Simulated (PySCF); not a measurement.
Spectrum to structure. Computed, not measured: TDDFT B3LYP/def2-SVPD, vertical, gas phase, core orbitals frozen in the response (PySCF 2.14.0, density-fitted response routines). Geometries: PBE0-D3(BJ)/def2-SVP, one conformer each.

```json
{"state": "S1", "E (eV)": "4.70", "f": "0.050"}
{"state": "S2", "E (eV)": "5.05", "f": "0.020"}
{"state": "S3", "E (eV)": "5.51", "f": "0.069"}
{"state": "S4", "E (eV)": "5.81", "f": "0.0098"}
{"state": "S5", "E (eV)": "5.83", "f": "0.0056"}
{"state": "S6", "E (eV)": "6.18", "f": "0.156"}
{"state": "S7", "E (eV)": "6.39", "f": "0.107"}
{"state": "S8", "E (eV)": "6.52", "f": "0.169"}
{"state": "S9", "E (eV)": "6.57", "f": "0.332"}
{"state": "S10", "E (eV)": "6.72", "f": "0.011"}
```

Triplets computed (Tamm–Dancoff): 3.85, 3.91, 4.49, 5.04 eV.

Question: Which candidate is it?
A. `N#C[C@@H]1C[C@@H]2CC[C@H]1C2`
B. `CCc1ccccc1N`
C. `CNCc1ccccc1`

Answer: B. Its S1, at 4.70 eV, is the lowest among the candidates; the nearest of the others has S1 at 5.07 eV. S1 is HOMO→LUMO (88%), HOMO-1→LUMO+1 (9%). Löwdin shares by element: HOMO carbon 43% or more, nitrogen 25% (atoms not listed hold the other 32%); LUMO carbon 68% or more (atoms not listed hold the other 32%). At the same level the other candidates give, for their lowest levels:
- `CNCc1ccccc1`: 5.07 eV (f 0.002); 5.11 eV (f 0.007); 5.39 eV (f 0.001); 5.79 eV (f 0.010); 5.97 eV (f 0.016); T1 4.09 eV; HOMO -6.27, LUMO -0.39 eV
- `N#C[C@@H]1C[C@@H]2CC[C@H]1C2`: 7.44 eV (f 0.002); 7.59 eV (f 0.001); 7.70 eV (f 0.004); 7.84 eV (f 0.009); 8.04 eV (f 0.007); T1 6.26 eV; HOMO -8.49, LUMO -0.03 eV

The values belong to the conformer `[CH3:1][CH2:2][c:3]1[cH:4][cH:5][cH:6][cH:7][c:8]1[NH2:9]`: C1–C2–C3–C4 -98°, H–N9–C8–C7 18°, H–N9–C8–C7 155°.

Timing: 3 timed runs behind this (TDDFT B3LYP/def2-SVPD; inputs of 20 atoms) took 5.6 to 8.1 min of wall time each, on one thread (processor not recorded).
